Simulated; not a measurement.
Reactions of C₃H₆OSe (`C=C[Se]CO`).

Program: an electronic-structure code. Geometries: PBE0-D4/def2-TZVP. ΔE: electronic, gas phase. CCSD(T)/CBS is the MP2 limit (def2-TZVPP, def2-QZVPP) plus CCSD(T) − MP2 in def2-TZVPP, frozen cores. This one scheme is used for every species, atoms too. Functionals use def2-TZVPP. B3LYP here is the variant with VWN-RPA as its local correlation; programs differ in this. No spin–orbit coupling; open shells (•) take unrestricted orbitals. Spin–orbit coupling would lower the free atoms: a little for C, O; clearly for Se. For Se outer-core shells are correlated without core-valence functions, so the limit isn't a true one: a few kJ/mol of doubt a bond, and 10 to 20 or more in all where bonds break to atoms. Scalar relativity is left out up to krypton. Each species was taken in one conformer, which may not be the lowest.

| reaction | CCSD(T)/CBS(def2) (kJ/mol) |
| --- | --- |
| `C=C[Se]CO` + CH₄ → `C=C[Se]CC` + H₂O | ? |
| `C=C[Se]CO` + `CC(=S)CF` → `OC[Se]CF` + `C=CC(C)=S` | -13 |
| `C=C[Se]CO` → 3 C• + 6 H• + O• + Se• | ? |
| `C=C[Se]CO` → `C[Se]C(C)=O` | -96 |
| `C=C[Se]CO` + `Cl[SiH2]S[SiH2]Cl` → `OC[SeH]` + `C=C[SiH](Cl)S[SiH2]Cl` | ? |
| `C=C[Se]CO` + `B[Se]C` → `B[Se]C=C` + `C[Se]CO` | -5 |
| `C=C[Se]CO` + H₂ → `OC[SeH]` + ethylene | -48 |
| `C=C[Se]CO` → `C=C([SeH])CO` | -8 |
| `C=C[Se]CO` + `C=N` → `C=C[Se]C=N` + CH₃OH | -7 |

**Question.** Fill in the missing values. (An estimate is asked.)

**Answer.** Computed: `C=C[Se]CO` + CH₄ → `C=C[Se]CC` + H₂O: -47.0 kJ/mol; `C=C[Se]CO` → 3 C• + 6 H• + O• + Se•: +4176.3 kJ/mol; `C=C[Se]CO` + `Cl[SiH2]S[SiH2]Cl` → `OC[SeH]` + `C=C[SiH](Cl)S[SiH2]Cl`: -44.5 kJ/mol.

Largest T1 diagnostic: 0.017, for `C=CC(C)=S`.

Wall-clock times of runs on species here (2 to 13 atoms): PBE0-D4/def2-TZVPP single point (20 runs), 0.05 to 9.5 s each on 2 to 4 threads, plus one NVIDIA H100 GPU for 2 of the runs; PBE0-D4/def2-TZVP vibrational analysis (12 runs), 0.15 s to 8.1 min each on 2 to 4 threads. They ran on various AMD EPYC, Arm Neoverse and Intel Xeon processors (where recorded). Some hosts and some GPUs were shared, and the program was a development build.
